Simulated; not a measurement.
Oligo(furan), dithiol: binding per atom (eV) at several levels, gas phase, relaxed structures. Binding counts from free atoms in the multiplicity of their measured ground term, without zero-point energy. The structures are stationary points that may keep the symmetry of their start.

```csv
species,state,geometry,PBE-D4/def2-SVP,PBE-D4/def2-TZVP,r2SCAN-D4/def2-TZVP,PBE0-D4/def2-SVP,PBE0-D4/def2-TZVP
Sc1ccc(-c2ccc(-c3ccc(-c4ccc(S)o4)o3)o2)o1,singlet,PBE-D4/def2-SVP,5.45,5.36,5.15,5.28,5.19
Sc1ccc(-c2ccc(-c3ccc(-c4ccc(-c5ccc(-c6ccc(S)o6)o5)o4)o3)o2)o1,singlet,PBE-D4/def2-SVP,5.58,5.48,5.26,5.40,5.30
```

(1) Estimate the rows for Sc1ccc(-c2ccc(-c3ccc(S)o3)o2)o1 (singlet, PBE-D4/def2-SVP geometry).

(1) 
```tsv
species	state	geometry	PBE-D4/def2-SVP	PBE-D4/def2-TZVP	r2SCAN-D4/def2-TZVP	PBE0-D4/def2-SVP	PBE0-D4/def2-TZVP
Sc1ccc(-c2ccc(-c3ccc(S)o3)o2)o1	singlet	PBE-D4/def2-SVP	5.33	5.25	5.04	5.17	5.08
```

Cost: 36 timed runs behind this (inputs of 25 to 46 atoms) took 2.5 to 49 s of wall time each (median 11 s), on one NVIDIA H100 GPU, with 2 threads of AMD EPYC 7R13. The hosts and some GPUs were shared, and the program was a development build.
